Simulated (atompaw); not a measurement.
## Plane-wave convergence, PAW (atompaw) potential for plutonium

| Item | Value |
| --- | --- |
| Element | plutonium (Pu) |
| Generator | atompaw 4.2.0.5 |
| Type | PAW |
| Functional | LDA (PW92) |
| Relativity | scalar-relativistic |
| Frozen core | [Xe] 4f14 5d10 |
| Valence charge | 16 |
| Reference configuration | 5f6 6s2 6p6 6d0 7s2 7p0 |
| Partial waves | 6s (bound); 7s (bound); 6p (bound); 7p (bound, empty); 6d (bound, empty); 6d channel at 1.5 Ry; 5f (bound); 5f channel at 0.65 Ry |
| Local potential | troulliermartins scheme with l = 4 at 1 Ry, radius 2.20 bohr |
| Core correction | smooth core density matched at 2.20 bohr |
| Augmentation charge | sinc compensation charge, radius 2.20 bohr; PAW radius 3.00 bohr; waves and projectors: bloechl |

The pseudo-atom Hamiltonian at the reference potential is diagonalised in spherical Bessel functions j_l(qr) that vanish at 20 bohr, with q² up to the cutoff. All-electron valence levels (Ry): 6s -3.6203, 7s -0.2967, 6p -1.6566, 7p -0.0754, 6d -0.1092, 5f -0.1563.

Problem. How do the lowest levels (Ry) of each channel move with the cutoff, and are there ghosts?

Solution.

```
cutoff (Ry)     s #1     s #2     s #3     p #1     p #2     d #1    d #2     f #1  Σ f·Δε (mRy)
          8  -2.0690  -0.2941   0.0044  -0.3834  -0.0115  -0.0107  0.0776   0.0973       12267.8
         12  -3.2196  -0.2953   0.0043  -1.0176  -0.0593  -0.0337  0.0692   0.0969        6156.7
         21  -3.5926  -0.2965   0.0034  -1.5827  -0.0737  -0.0887  0.0588   0.0252        1587.9
         30  -3.5969  -0.2967  -0.0585  -1.6529  -0.0752  -0.1064  0.0568  -0.1145         319.4
         40  -3.6134  -0.2967  -0.1819  -1.6539  -0.0752  -0.1091  0.0565  -0.1502          66.9
         50  -3.6191  -0.2967  -0.1881  -1.6555  -0.0753  -0.1091  0.0565  -0.1559          11.0
         70  -3.6202  -0.2967  -0.1887  -1.6565  -0.0753  -0.1091  0.0565  -0.1563           0.6
         90  -3.6203  -0.2967  -0.1890  -1.6566  -0.0753  -0.1091  0.0565  -0.1563           0.0
        400  -3.6203  -0.2967  -0.1890  -1.6566  -0.0753  -0.1091  0.0565  -0.1563           0.0
```

Result: ghost state, extra bound levels that the all-electron valence spectrum of the same l lacks: s at -2.57 eV (a true bound ghost makes a file unfit for plane-wave use); 10 mRy is reached at 55 Ry and 1 mRy at 70 Ry.

The atompaw run behind this took 16 s (wall time) on one thread (processor not recorded).
